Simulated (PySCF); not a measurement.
**Where the electron goes**

C6H14OSi.
Geometry (PBE0-D3(BJ)/def2-SVP, Å), atoms numbered from 1 in this order:
```xyz
22
C6H14OSi angstrom
C     -2.6613    0.4708    1.2290
C     -2.0339    0.2317   -0.1333
C     -0.5782   -0.2033   -0.0614
C      0.0130   -0.5055   -1.4440
Si     1.8541   -0.8926   -1.3002
C      2.4545    0.3446   -0.0082
C      1.3975    0.4785    1.0901
O      0.1298    0.8249    0.5991
H     -2.0924    1.2314    1.7823
H     -2.6657   -0.4504    1.8342
H     -3.7022    0.8154    1.1377
H     -2.0777    1.1525   -0.7402
H     -2.5931   -0.5379   -0.6906
H     -0.5204   -1.1256    0.5599
H     -0.1157    0.3848   -2.0841
H     -0.5387   -1.3304   -1.9232
H      2.5723   -0.7578   -2.6056
H      2.0481   -2.2918   -0.7973
H      2.5981    1.3254   -0.4924
H      3.4239    0.0513    0.4264
H      1.3332   -0.4653    1.6722
H      1.6756    1.2736    1.8003
```

Theory: PySCF 2.14.0, density-fitted response routines, TDDFT PBE0/def2-SVPD, vertical, gas phase, core orbitals frozen in the response.

Kohn–Sham orbitals with the atoms that hold most of them (Löwdin shares over 4%, at most four atoms; ? is withheld):

| orbital | ε (eV) | atoms |
| --- | --- | --- |
| LUMO+2 | 1.15 | C1 19%, Si5 11%, H10 10%, H11 8% |
| LUMO+1 | 0.83 | Si5 23%, H18 10%, H17 10%, C6 10% |
| LUMO | 0.64 | ? |
| HOMO | -7.39 | O8 51%, C4 9%, C6 8%, C3 8% |
| HOMO-1 | -8.12 | ? |
| HOMO-2 | -8.42 | O8 22%, C7 11%, Si5 10%, C6 10% |
| HOMO-3 | -9.08 | Si5 28%, H18 25%, H17 9%, O8 7% |

**Question.** Which atoms hold the LUMO, and with what shares?

**Answer.** Si5 (bonded to 2 C and 2 H) 23%; C7 (bonded to C, O and 2 H) 7%; C6 (bonded to C, Si and 2 H) 7%; H17 (bonded to Si) 6%. By element: silicon 23%, carbon 14% or more, hydrogen 6% or more.

**Question.** Give the leading atoms of the HOMO-1.

**Answer.** C4 (bonded to C, Si and 2 H) 22%; Si5 (bonded to 2 C and 2 H) 18%; C6 (bonded to C, Si and 2 H) 18%; C3 (bonded to 2 C, O and H) 7%. By element: carbon 47% or more, silicon 18%.

**Question.** The HOMO–LUMO gap is 8.03 eV. Where does the response calculation put the lowest singlet, and from which orbitals?

**Answer.** S1 is at 6.96 eV (f = 0.0076), 1.07 eV below the gap, made of HOMO→LUMO (96%). 

**Question.** One configuration dominates each of S1, S2, S4 and S7. Which, and how do the shares of the two leading atoms of either orbital change from the occupied to the empty one?

**Answer.** 
- S1 (6.96 eV, f 0.0076), HOMO→LUMO (96%): O8 51% → at most 6%, C4 9% → at most 6%, Si5 at most 9% → 23%, C7 at most 9% → 7%
- S2 (7.19 eV, f 0.0009), HOMO→LUMO+1 (98%): O8 51% → at most 10%, C4 9% → at most 10%, Si5 at most 9% → 23%, H18 at most 9% → 10%
- S4 (7.63 eV, f 0.0031), HOMO-1→LUMO (84%): C4 22% → at most 6%, Si5 18% → 23%, C7 at most 7% → 7%
- S7 (7.82 eV, f 0.026), HOMO-1→LUMO+1 (86%): C4 22% → at most 10%, Si5 18% → 23%, H18 at most 7% → 10%

Löwdin shares depend on the basis, the more so with diffuse functions.

The run took 12 min wall on an Arm Neoverse N1 with one thread, no GPU (shared host), and the process peaked at 1.1 GiB of memory.

One conformer stands for the species.
